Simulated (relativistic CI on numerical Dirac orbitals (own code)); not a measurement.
Line list: Electric-dipole lines, Rn⁷⁺

Calculated at this level of theory: Dirac-Coulomb-Breit CI, orbitals from a KLI potential per configuration, QED by a radiative potential, unscaled Slater integrals (own radial code, finite nucleus).

Configuration list (outside the closed core [Xe] 4f14): 5d¹⁰6s, 5d¹⁰6p, 5d¹⁰6d, 5d⁹6s², 5d¹⁰6f, 5d¹⁰5f, 5d⁹6s5f, 5d¹⁰6g, 5d¹⁰7s, 5d⁹6s6p, 5d¹⁰7p, 5d⁹6s5g. Double excitations out of closed p, d and f shells are left out; levels of such configurations are missing from the list, as are those of other unlisted configurations, and high levels can miss mixing partners.

```csv
λ vac (nm),Lower,Upper,A (s⁻¹),E lower (eV),E upper (eV)
13.855,5d¹⁰6s ²S1/2 [1],5d⁹6s5f ²P°3/2 [78],1.93e+12,0.000,89.487
13.860,5d¹⁰6s ²S1/2 [1],5d⁹6s5f ²P°1/2 [77],1.93e+12,0.000,89.457
30.465,5d¹⁰5f ²F°5/2 [5],5d¹⁰6g ²G7/2 [76],1.45e+10,36.930,77.628
30.595,5d¹⁰5f ²F°7/2 [6],5d¹⁰6g ²G9/2 [75],1.53e+10,37.089,77.613
37.498,5d⁹6s5f ⁴H°13/2 [41],5d⁹6s5g ⁴I15/2 [81],3.36e+10,68.797,101.861
46.085,5d¹⁰6p ²P°1/2 [2],5d¹⁰6d ²D3/2 [8],2.06e+10,14.259,41.163
51.031,5d⁹6s² ²D5/2 [4],5d⁹6s6p ²D°5/2 [32],2.00e+10,34.311,58.606
51.059,5d⁹6s² ²D3/2 [7],5d⁹6s6p ²D°3/2 [37],2.49e+10,38.739,63.021
51.999,5d⁹6s² ²D5/2 [4],5d⁹6s6p ²F°7/2 [31],8.44e+09,34.311,58.154
52.144,5d⁹6s² ²D5/2 [4],5d⁹6s6p ²D°5/2 [30],5.08e+09,34.311,58.088
52.926,5d⁹6s² ²D3/2 [7],5d⁹6s6p ²F°5/2 [34],1.83e+10,38.739,62.164
53.775,5d⁹6s² ²D5/2 [4],5d⁹6s6p ²P°3/2 [28],1.44e+10,34.311,57.367
53.988,5d⁹6s² ²D3/2 [7],5d⁹6s6p ²P°1/2 [33],2.03e+10,38.739,61.704
54.028,5d⁹6s² ²D5/2 [4],5d⁹6s6p ²F°7/2 [27],1.36e+10,34.311,57.259
57.614,5d¹⁰6d ²D3/2 [8],5d¹⁰6f ²F°5/2 [35],1.23e+10,41.163,62.683
58.127,5d¹⁰6p ²P°3/2 [3],5d¹⁰6d ²D5/2 [9],1.60e+10,20.672,42.002
59.645,5d¹⁰6d ²D5/2 [9],5d¹⁰6f ²F°7/2 [36],1.56e+10,42.002,62.789
59.978,5d¹⁰6s ²S1/2 [1],5d¹⁰6p ²P°3/2 [3],6.71e+09,0.000,20.672
91.262,5d¹⁰6d ²D5/2 [9],5d¹⁰7p ²P°3/2 [25],3.80e+09,42.002,55.587
150.27,5d¹⁰7s ²S1/2 [13],5d¹⁰7p ²P°3/2 [25],1.68e+09,47.336,55.587
```

Terms are leading LS components. Brackets give the number of a level in order of energy, since labels repeat. The list gives strong lines, with weight on those to low levels, without lines whose two gauges differ by over a factor of 2.5, among the lowest 82 of 118 levels, so that lines to higher ones, which can be the strongest, are missing. Levels whose partners in the same complex of configurations lie outside the list can be far off, and so can their lines. Rates are taken at the computed energies, electric ones in the length gauge.

At this charge configurations can still be misplaced by up to about 7 % of their energy. Levels and lines within the n = 5 or 6 shells can be off by up to 10 % or somewhat more, and those that change n by about 2 %, since core polarisation is missing. Levels that differ in their count of f electrons can be misplaced by several ten thousand cm⁻¹, since the correlation energy of f electrons is missing or only estimated; rates across such gaps can be off by orders of magnitude.

LS names give the leading component of a level, which can be under half, so a name can repeat, a term be missing and a line seem to break the LS rules.

Run time: the run behind this took 0.86 s on one thread of Intel Xeon 6975P-C (Granite Rapids). The host was shared with other jobs, which can slow a run.
